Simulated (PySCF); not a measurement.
PySCF job for B(H)(F)2(NH3) (BF₂H₄N), SMILES FBF.N (of its parts, which are bonded in the computed structure), neutral, multiplicity 1, PBE0/pcSseg-1. Coordinates come from a r2SCAN-D4/def2-SVP optimisation.

```python
import numpy as np
from pyscf import gto, scf, dft
from pyscf.prop.nmr import rks as nmr

mol = gto.M(
    atom='''
    B     0.24795861   -0.42551566   -0.00000000
    H     0.20408907   -1.65071126    0.00000000
    F     0.73565484    0.15321998    1.15257915
    F     0.73565485    0.15321998   -1.15257915
    N    -1.36731318    0.06729069   -0.00000000
    H    -1.85760651   -0.27075591   -0.83018488
    H    -1.85760651   -0.27075592    0.83018487
    H    -1.39926403    1.09080682    0.00000000
    ''',
    basis='pcSseg-1',
    charge=0,
    spin=0,
    max_memory=1600,
    verbose=3,
)
mf = dft.RKS(mol, xc='pbe0')
mf.grids.level = 3
mf.conv_tol = 1e-10
mf.max_cycle = 100
mf.kernel()
n = nmr.NMR(mf)
n.verbose = 2
n.max_cycle_cphf = 60
sigma = n.kernel()
print('atom   isotropic/ppm   span/ppm')
for i, s in enumerate(sigma):
    w = np.linalg.eigvalsh((s + s.T) / 2)
    print(f'{mol.atom_symbol(i):2s}{i + 1:3d} {w.mean():14.3f} {w[2] - w[0]:11.3f}')
```

It prints:

```
converged SCF energy = -281.519161447246
atom   isotropic/ppm   span/ppm
B   1        101.262      18.822
H   2         27.684       6.122
F   3        337.208      66.250
F   4        337.208      66.250
N   5        205.299      28.520
H   6         29.058      13.986
H   7         29.058      13.986
H   8         28.961      11.714
```

The calculation finished and met its thresholds.
